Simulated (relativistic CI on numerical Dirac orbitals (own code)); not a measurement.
Ds¹²⁺: sensitivity of the levels to the model

Base calculation: Dirac-Coulomb-Breit CI, KLI orbitals optimised for each configuration, a model potential for QED, unscaled Slater integrals.

Configurations in the expansion (outside the closed core [Xe] 4f14): 5d10 5f12 6s2 6p6, 5d10 5f14 6s2 6p4, 5d10 5f13 6s2 6p5, 5d10 5f12 6s2 6p5 6d, 5d10 5f14 6p6, 5d10 5f14 6s 6p5, 5d10 5f13 6s 6p6, 5d10 5f13 6s2 6p4 6d, 5d10 5f10 6s2 6p6 6d2, 5d10 5f13 6s2 6p4 7s, 5d10 5f12 6s 6p6 6d, 5d10 5f11 6s2 6p6 6d, 5d10 5f12 6s2 6p5 7s, 5d10 5f11 6s2 6p6 5g, 5d10 5f13 6s 6p5 6d, 5d10 5f13 6s2 6p4 7p, 5d10 5f12 6s2 6p5 6g, 5d10 5f11 6s2 6p6 7s, 5d10 5f13 6s 6p5 7s, 5d9 5f13 6s2 6p6, 5d10 5f13 6s2 6p4 5g, 5d10 5f12 6s 6p6 6f, 5d10 5f13 6s 6p5 7p, 5d10 5f13 6s 6p5 6f, 5d10 5f13 6s2 6p4 6g, 5d10 5f13 6p6 6d, 5d10 5f12 6s2 6p5 8s, 5d9 5f14 6s2 6p5, 5d10 5f12 6s 6p6 7s, 5d10 5f13 6p6 7s, 5d10 5f11 6s2 6p6 8s, 5d8 5f14 6s2 6p6, 5d10 5f13 6p6 7p, 5d9 5f14 6s 6p6, 5d10 5f13 6p6 5g, 5d10 5f11 6s 6p6 7s2. Levels of other configurations are missing.

Variants: (1) Breit term removed; (2) only the first 3 configurations. Shifts of the energy above 5d10 5f14 6s2 6p4 3P_2, in cm⁻¹, for the lowest level and the first level of each name with at least 55 % of one term (blank where a level changes its place among those of its configuration and J or its character, or is not in the variant):

| Level | Base | Δ(1) | Δ(2) |
| --- | --- | --- | --- |
| 5d10 5f14 6s2 6p4 3P_2 | 0 | 0 | 0 |
| 5d10 5f14 6s2 6p4 1S_0 | 27623 | -6 | +1537 |
| 5d10 5f13 6s2 6p5 3F_4 | 172173 | -3081 | +2556 |
| 5d10 5f13 6s2 6p5 3G_5 | 176638 | -3080 | +2582 |
| 5d10 5f13 6s2 6p5 1D_2 | 191666 | -3058 | +3489 |
| 5d10 5f13 6s2 6p5 3D_1 | 229899 | -1868 | +3372 |
| 5d10 5f14 6s2 6p4 3P_1 | 354529 | +4298 | +187 |
| 5d10 5f12 6s2 6p6 3H_6 | 366813 | -6599 | +1249 |
| 5d10 5f14 6s2 6p4 1D_2 | 367959 | +3560 | +447 |
| 5d10 5f12 6s2 6p6 3F_4 | 372193 | -6767 | +2053 |
| 5d10 5f12 6s2 6p6 3H_5 | 408082 | -5402 | +1247 |
| 5d10 5f12 6s2 6p6 3F_3 | 415547 | -5519 | +2075 |
| 5d10 5f12 6s2 6p6 3P_0 | 421287 | -6845 | +5646 |
| 5d10 5f12 6s2 6p6 1I_6 | 441389 | -5303 | +1592 |
| 5d10 5f12 6s2 6p6 3P_1 | 445385 | -5618 | +4033 |
| 5d10 5f12 6s2 6p6 3H_4 | 454569 | -4112 | +1506 |
| 5d10 5f12 6s2 6p6 1S_0 | 514362 | -4476 | +7040 |
| 5d10 5f13 6s2 6p5 3D_3 | 542825 | +1080 | +5264 |
| 5d10 5f13 6s2 6p4 6d 3P°_0 | 569516 | -2840 |  |
| 5d10 5f13 6s2 6p5 3G_3 | 580134 | +2383 | +4411 |
| 5d10 5f13 6s2 6p4 6d 5I°_8 | 599176 | -1974 |  |

At this charge transitions that keep the count of f electrons are usually good to a few per cent. Terms inside the open d or f shell come out 10 to 20 % too wide with unscaled integrals. Levels and lines within the n = 5 or 6 shells can be off by up to 10 % or somewhat more, and those that change n by about 2 %, since core polarisation is missing. Levels that differ in their count of f electrons can be misplaced by several ten thousand cm⁻¹, since the correlation energy of f electrons is missing or only estimated; rates across such gaps can be off by orders of magnitude. The computed lowest level isn't the tabulated ground level, which NIST ASD gives as 5f12 3H6; for such ions that label comes from theory and may be the wrong one.

Ionisation energy from one configuration of each of the two ions, the ground ones as tabulated or assumed: base 262.729 eV; Breit term removed 262.497 eV. The NIST ASD value (theoretical) is 266 ± 3 eV.

LS names give the leading component of a level, which can be under half, so a name can repeat, a term be missing and a line seem to break the LS rules.

Time and hardware: 3 timed runs behind this took 0.35 to 27 s of wall time each, on one thread (processor not recorded).
